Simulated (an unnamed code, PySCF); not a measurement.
The same groups moved round the core (quinoline boryl+boryl). Gas-phase values, no solvent. One relaxed conformer stands for each flexible species; it need not be the lowest. Strings in code marks are SMILES. Quantity: electronic energy of isomers of C9H9B2N relative to `Bc1ccc2ncc(B)cc2c1` (H–B–C–C torsion 0°, C–C–B–H torsion 180°). Level 1: PBE-D3(BJ)/def2-TZVP // PBE-D3(BJ)/def2-SVP (PySCF). Level 2: frozen-core CCSD(T)/cc-pVDZ // PBE-D3(BJ)/def2-SVP (unnamed code).

| case | level 1 (kcal/mol) | level 2 (kcal/mol) |
|---|---|---|
| `Bc1cc(B)c2cccnc2c1` (H–B–C–C torsion 0°, C–C–B–H torsion -180°) | 1.5 | 1.4 |
| `Bc1ccc2c(B)ccnc2c1` (H–B–C–C torsion 0°, C–C–B–H torsion 0°) | 3.7 | 3.6 |
| `Bc1ccc(B)c2ncccc12` (H–B–C–C torsion 1°, C–C–B–H torsion -161°) | 4.5 | 4.0 |
| `Bc1ccc2c(B)cccc2n1` (H–B–C–N torsion 180°, C–C–B–H torsion 0°) | 5.0 | 4.9 |
| `Bc1ccc2ccc(B)nc2c1` (H–B–C–C torsion 0°, N–C–B–H torsion 0°) | 5.2 | 4.8 |
| `Bc1ccc2nc(B)ccc2c1` (H–B–C–C torsion 180°, N–C–B–H torsion 180°) | 5.3 | 4.9 |
| `Bc1ccc2cccc(B)c2n1` (H–B–C–N torsion 180°, C–C–B–H torsion 1°) | 6.9 | withheld |
| `Bc1cc(B)c2ccccc2n1` (H–B–C–N torsion 180°, C–C–B–H torsion 180°) | 7.2 | 6.9 |

Task: Fit level 2 = a + b·x to the 7 complete rows by least squares, with x = level 1 in kcal/mol. Give a, b and the rms residual, and predict the withheld value.

Result: Means of the 7 rows: x̄ = 4.6286, ȳ = 4.3571 kcal/mol. Σ(x − x̄)² = 18.194 and Σ(x − x̄)(y − ȳ) = 17.359, so b = 0.954 and a = ȳ − b·x̄ = -0.06 kcal/mol. The rms residual is 0.14 kcal/mol. At x = 6.9 the line gives 6.5 kcal/mol. The run for `Bc1ccc2cccc(B)c2n1` (H–B–C–N torsion 180°, C–C–B–H torsion 1°) gave 5.9 kcal/mol, so the line is off by 0.6 kcal/mol, more than twice the rms residual.

Codes: unnamed code, PySCF.
